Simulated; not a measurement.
Q: Coulomb parameter of the 4f shell of the holmium ion Ho2+ in the model configuration [Xe] 4f9 6p2, as a second difference U = [E(n + 0.25) + E(n - 0.25) - 2 E(n)] / (0.25)^2 with all orbitals relaxed. "Bare": the charge of the atom changes with n. "Screened": the 6p shell takes up the change at fixed total charge, which measures U(4f,4f) + U(6p,6p) - 2 U(4f,6p). Calculated with a radial shooting solver on a logarithmic mesh with Libxc functionals: Dirac Kohn-Sham, PBE, spin-unpolarised, spherical densities, finite nucleus; open shells are shared between the two j in proportion to 2j + 1; Fermi nuclear charge, rms radius 5.2022 fm. Estimate both.

A: U(bare) = 19.568 eV, U(screened by 6p) = 10.261 eV.

Cost: 5 timed runs behind this needed 0.21 to 0.22 s of wall time each (median 0.21 s), on one thread (processor not recorded).
